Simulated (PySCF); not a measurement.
Isomers of C6H6F2.

All values: CAM-B3LYP/def2-SVPD (PySCF) at PBE0-D3(BJ)/def2-SVP geometries, gas phase, one conformer each. Core orbitals are frozen in the response; Δα² is half the sum of the squared differences of the principal polarisabilities. Dipoles and anisotropies that the point group forbids are given as zero.

(1) Rank by HOMO energy, lowest first.
A. `[CH2:1]=[CH:2]/[CH:3]=[CH:4]\[CH:5]=[C:6]([F:7])[F:8]` with C1–C2–C3–C4 180°, C3–C4–C5–C6 180°
B. `[CH2:1]=[C:2]([F:3])/[CH:4]=[CH:5]/[CH:6]=[CH:7]\[F:8]` with C1–C2–C4–C5 180°, C4–C5–C6–C7 -179°
C. `[CH3:1][CH2:2][CH:3]=[C:4]1[C:5]([F:6])=[C:7]1[F:8]` with C1–C2–C3–C4 -118°
D. `[F:1][C:2]1=[CH:3][CH2:4][C@H:5]([F:6])[CH:7]=[CH:8]1` with C2–C3–C4–C5 26°, C3–C4–C5–F6 83°, C4–C5–C7–C8 27°, F1–C2–C8–C7 172°
E. `FC1=CCC=C[C@@H]1F`

(2) Rank by dipole moment, highest first.
A. `[CH2:1]=[CH:2]/[C:3]([F:4])=[C:5](\[F:6])[CH:7]=[CH2:8]` with C1–C2–C3–F4 0°, C3–C5–C7–C8 180°
B. `[CH2:1]=[C:2]([F:3])/[CH:4]=[CH:5]/[CH:6]=[CH:7]\[F:8]` with C1–C2–C4–C5 180°, C4–C5–C6–C7 -179°
C. `FC1(F)C=C[C@@H]2C[C@@H]21`
D. `[CH2:1]=[CH:2]/[CH:3]=[CH:4]\[CH:5]=[C:6]([F:7])[F:8]` with C1–C2–C3–C4 180°, C3–C4–C5–C6 180°
E. `FC1=CCC=C[C@@H]1F`
F. `[CH2:1]=[C:2]([F:3])/[CH:4]=[CH:5]\[CH:6]=[CH:7]/[F:8]` with C1–C2–C4–C5 179°, C4–C5–C6–C7 -179°

(3) Rank by polarisability anisotropy Δα, lowest first.
A. `[CH2:1]=[CH:2]/[C:3]([F:4])=[C:5](\[F:6])[CH:7]=[CH2:8]` with C1–C2–C3–F4 0°, C3–C5–C7–C8 180°
B. `[F:1][C:2]1=[C:3]([F:4])[CH2:5][CH2:6][CH:7]=[CH:8]1` with C2–C3–C5–C6 31°, C3–C5–C6–C7 -43°, C5–C6–C7–C8 32°, F1–C2–C8–C7 169°
C. `FC1(F)C=C[C@@H]2C[C@@H]21`
D. `[CH2:1]=[CH:2]/[CH:3]=[CH:4]/[CH:5]=[C:6]([F:7])[F:8]` with C1–C2–C3–C4 180°, C3–C4–C5–C6 180°
E. `[CH3:1][CH2:2][CH:3]=[C:4]1[C:5]([F:6])=[C:7]1[F:8]` with C1–C2–C3–C4 -118°
F. `C1=C([C@H](C=CC1)F)F`

Answers

(1) E (-8.86 eV), D (-8.12 eV), B (-7.64 eV), A (-7.48 eV), C (-7.36 eV).

(2) E (3.47 D), C (3.04 D), B (2.67 D), D (1.19 D), F (0.72 D), A (0.00 D).

(3) C (2.25 Å³), B (4.21 Å³), F (4.93 Å³), E (5.83 Å³), D (16.28 Å³), A (16.54 Å³).

All values together:

```
                   SMILES  μ (D)  HOMO (eV)  LUMO (eV)  α (Å³)  Δα (Å³)  ΔSCF removal energy (eV)
        FC1=CCC=C[C@@H]1F   3.47      -8.86       0.76   10.17     4.93                      9.72
FC1(F)C=C[C@@H]2C[C@@H]21   3.04      -8.96       0.56    9.56     2.25                      9.78
       FC1=CC[C@H](F)C=C1   2.32      -8.12      -0.35   10.25     4.00                      8.90
          C=C/C=C\C=C(F)F   1.19      -7.48      -0.40   13.31    14.78                      8.19
          C=C/C=C/C=C(F)F   1.13      -7.43      -0.43   13.74    16.28                      8.13
           FC1=C(F)CCC=C1   3.14      -7.61       0.10   10.26     4.21                      8.41
        C=C/C(F)=C(\F)C=C   0.00      -7.61      -0.83   13.76    16.54                      8.30
           CCC=C1C(F)=C1F   0.15      -7.36       0.52   10.91     5.83                      8.15
        C=C/C(F)=C(/F)C=C   2.60      -7.65      -0.71   13.38    15.04                      8.36
         C=C(F)/C=C/C=C\F   2.67      -7.64      -0.69   13.63    15.96                      8.33
         C=C(F)/C=C\C=C/F   0.72      -7.63      -0.68   13.41    15.25                      8.32
         C=C(F)/C=C/C=C/F   0.86      -7.63      -0.63   13.62    16.09                      8.32
```

Conformers: `[F:1][C:2]1=[CH:3][CH2:4][C@H:5]([F:6])[CH:7]=[CH:8]1` with C2–C3–C4–C5 26°, C3–C4–C5–F6 83°, C4–C5–C7–C8 27°, F1–C2–C8–C7 172°; `[CH2:1]=[CH:2]/[CH:3]=[CH:4]\[CH:5]=[C:6]([F:7])[F:8]` with C1–C2–C3–C4 180°, C3–C4–C5–C6 180°; `[CH2:1]=[CH:2]/[CH:3]=[CH:4]/[CH:5]=[C:6]([F:7])[F:8]` with C1–C2–C3–C4 180°, C3–C4–C5–C6 180°; `[F:1][C:2]1=[C:3]([F:4])[CH2:5][CH2:6][CH:7]=[CH:8]1` with C2–C3–C5–C6 31°, C3–C5–C6–C7 -43°, C5–C6–C7–C8 32°, F1–C2–C8–C7 169°; `[CH2:1]=[CH:2]/[C:3]([F:4])=[C:5](\[F:6])[CH:7]=[CH2:8]` with C1–C2–C3–F4 0°, C3–C5–C7–C8 180°; `[CH3:1][CH2:2][CH:3]=[C:4]1[C:5]([F:6])=[C:7]1[F:8]` with C1–C2–C3–C4 -118°; `[CH2:1]=[CH:2]/[C:3]([F:4])=[C:5](/[F:6])[CH:7]=[CH2:8]` with C1–C2–C3–F4 1°, C3–C5–C7–C8 180°; `[CH2:1]=[C:2]([F:3])/[CH:4]=[CH:5]/[CH:6]=[CH:7]\[F:8]` with C1–C2–C4–C5 180°, C4–C5–C6–C7 -179°; `[CH2:1]=[C:2]([F:3])/[CH:4]=[CH:5]\[CH:6]=[CH:7]/[F:8]` with C1–C2–C4–C5 179°, C4–C5–C6–C7 -179°; `[CH2:1]=[C:2]([F:3])/[CH:4]=[CH:5]/[CH:6]=[CH:7]/[F:8]` with C1–C2–C4–C5 179°, C4–C5–C6–C7 179°.

Q: By how much does the ΔSCF value exceed −ε(HOMO) over the species that have both?

A: By 0.69 to 0.87 eV, 0.75 eV on average, over 12 species.

Cost: 12 timed runs behind this (TDDFT CAM-B3LYP/def2-SVPD; inputs of 14 atoms) took 54 s to 4.6 min of wall time each (median 3 min), on one thread of various AMD EPYC and Arm Neoverse processors. The hosts were shared with other jobs, which can slow a run.
